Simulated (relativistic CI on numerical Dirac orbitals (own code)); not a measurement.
# Sensitivity of the levels of Bk⁵²⁺ to α and to the nuclear radius

These numbers are calculated, not measured: Dirac-Coulomb-Breit CI, KLI orbitals optimised for each configuration, derivatives by finite differences, unscaled Slater integrals, QED left out (own radial code, finite nucleus).

Configuration list (outside the closed core [Ar] 3d10): 4s2 4p6 4d9, 4s2 4p6 4d8 4f, 4s2 4p5 4d10, 4s2 4p5 4d9 4f, 4s 4p6 4d10, 4s 4p6 4d9 4f, 4s2 4p4 4d10 4f, 4s2 4p6 4d8 5s. Levels of other configurations are missing.

With x = (α/α₀)² − 1 an excitation energy changes as ω = ω₀ + qx; K = 2q/ω₀ is the relative enhancement. Terms are leading LS components, so labels can repeat. The field-shift factor is F = δν/δ⟨r²⟩ for the transition from the lowest level.

Lowest level 4s2 4p6 4d9 2D_5/2.

```
                  Level  ω₀ (cm⁻¹)  q (cm⁻¹)  F (GHz/fm²)
     4s2 4p6 4d9 2D_3/2     582978    604000         59.8
 4s2 4p6 4d8 4f 2F°_5/2    2440884     19200          134
 4s2 4p6 4d8 4f 4P°_3/2    2457653     34620          134
 4s2 4p6 4d8 4f 4F°_7/2    2465208     27480          135
4s2 4p6 4d8 4f 2I°_13/2    2491886     12230          136
 4s2 4p6 4d8 4f 4G°_9/2    2503006     21100          136
 4s2 4p6 4d8 4f 2F°_5/2    2503880     29650          135
4s2 4p6 4d8 4f 4H°_11/2    2520382     19340          136
 4s2 4p6 4d8 4f 2G°_7/2    2543637     25310          134
 4s2 4p6 4d8 4f 2D°_3/2    2550411     25300          137
 4s2 4p6 4d8 4f 2H°_9/2    2574234     21510          137
 4s2 4p6 4d8 4f 2P°_1/2    2581290     19430          136
4s2 4p6 4d8 4f 4I°_15/2    2637701    174400          157
 4s2 4p6 4d8 4f 2P°_1/2    2641738    181300          156
 4s2 4p6 4d8 4f 2G°_9/2    2646438    177900          156
 4s2 4p6 4d8 4f 2F°_5/2    2654257     35340          140
   4s2 4p5 4d10 2P°_3/2    2657961    411200          144
4s2 4p6 4d8 4f 4H°_13/2    2664808    178500          157
 4s2 4p6 4d8 4f 2F°_7/2    2686688    181600          155
4s2 4p6 4d8 4f 2H°_11/2    2691600    176900          158
 4s2 4p6 4d8 4f 2G°_9/2    2737691    181500          157
 4s2 4p6 4d8 4f 2D°_5/2    2763576    176800          157
4s2 4p6 4d8 4f 4G°_11/2    2764969    181900          160
```

At this charge energies of transitions that change n are usually good to better than 1 %, and those within a shell (Δn = 0) to a few per cent.

Question: Which transition from the lowest level has the largest |K|?

Answer: 4s2 4p6 4d9 2D_3/2 at 582978 cm⁻¹, K = 2.07.
